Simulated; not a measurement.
Results of the Gaussian-basis code of the program.

A structure relaxed at PBE0-D4/def2-TZVP, charge 0, multiplicity 1:

```xyz
13

C     2.067   -0.698    0.833
C     1.638    0.697    0.480
N     0.478    1.135    0.326
In   -1.451    0.478    0.390
C    -2.278   -0.068   -1.513
H     2.650   -0.692    1.759
H     1.203   -1.355    0.956
H     2.720   -1.102    0.052
H     2.490    1.392    0.351
H    -2.241    0.715    1.898
H    -3.142    0.556   -1.747
H    -2.608   -1.108   -1.491
H    -1.527    0.050   -2.293
```

Give its formula and SMILES.

C3H8InN, `C/C=[N]\[InH][CH3]`.

Point group (tolerance 0.08 Å, 0.16 Å for H)?

C1.

Summarise the bond lengths by kind.

1 × C–C 1.501 Å; 7 × C–H 1.090 to 1.107 Å; 1 × C–N 1.249 Å; 1 × In–N 2.039 Å; 1 × C–In 2.145 Å; 1 × H–In 1.719 Å.

Wall times of runs on this molecule (13 atoms): PBE0-D4/def2-TZVP relaxation, 91 s; PBE0-D4/def2-TZVP vibrational analysis, 2.6 min. They ran on 4 threads of Intel Xeon 6975P-C. The hosts were shared with other jobs. The program was a development build.
